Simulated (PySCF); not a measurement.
## Simulated absorption spectrum

C₂H₃F₃O₂S.
Bonds: C1–S2, S2–O3 (double), S2–O4 (double), S2–C5, C5–F6, C5–F7, C5–F8. Hydrogens: H9, H10, H11 on C1.

Computed with TDDFT CAM-B3LYP/def2-SVPD, vertical, gas phase, core orbitals frozen in the response (PySCF 2.14.0, density-fitted response routines). Isolated species at its GFN2-xTB geometry, gas phase. Torsions of this conformer, `[CH3:1][S:2](=[O:3])(=[O:4])[C:5]([F:6])([F:7])[F:8]`: C1–S2–C5–F6 180°.

Broadening: Gaussians 0.3 eV wide at half height, area fixed by f = 4.319×10⁻⁹ ∫ε dν̃. The width is an assumption, not a result. The curve ends short of the highest state used, and states not computed would add to its high-energy end.

(λ (nm), ε (L mol⁻¹ cm⁻¹)): (142.6, 8400), (143.0, 7002), (143.4, 5665), (143.8, 4465), (144.2, 3451), (144.6, 2641), (145.0, 2033), (145.4, 1604), (145.8, 1323), (146.2, 1153), (146.6, 1060), (147.0, 1011), (147.4, 984), (147.8, 960), (148.2, 929), (148.5, 898), (148.9, 848), (149.3, 791), (149.7, 735), (150.1, 685), (150.5, 651), (150.9, 639), (151.3, 651), (151.7, 689), (152.1, 751), (152.5, 833), (152.9, 927), (153.3, 1024), (153.7, 1116), (154.1, 1193), (154.5, 1248), (154.9, 1275), (155.3, 1271), (155.7, 1236), (156.1, 1172), (156.4, 1108), (156.8, 1007), (157.2, 893), (157.6, 773), (158.0, 653), (158.4, 539), (158.8, 435), (159.2, 343), (159.6, 265), (160.0, 200), (160.4, 148), (160.8, 107), (161.2, 75), (161.6, 52), (162.0, 36), (162.4, 24), (162.8, 15), (163.2, 10), (163.6, 6), (164.0, 4), (164.3, 3)

(1) Locate the maxima and give the states behind the curve.

(2) Coming from long wavelengths, where does ε first pass 100 L mol⁻¹ cm⁻¹?

Results:

(1) 155 nm (8.00 eV), ε about 1300, made up of S1 (99%) (ε in L mol⁻¹ cm⁻¹; maxima over ε = 5, shares over 10%). At its high-energy end, 8.69 eV, the curve is still rising (ε about 8100, from S3). The states used: S1 7.99 eV (f 0.014); S2 8.39 eV (f 0.0099); S3 8.80 eV (f 0.132); S4 8.92 eV (f 0.0000); S5 8.95 eV (f 0.011); S6 9.06 eV (f 0.0068); S7 9.11 eV (f 0.027); S8 9.29 eV (f 0.075).

(2) At about 161 nm (7.71 eV), 0.29 eV below S1.

The run took 35 s wall on Arm Neoverse V2, one thread, no GPU, on a shared host.
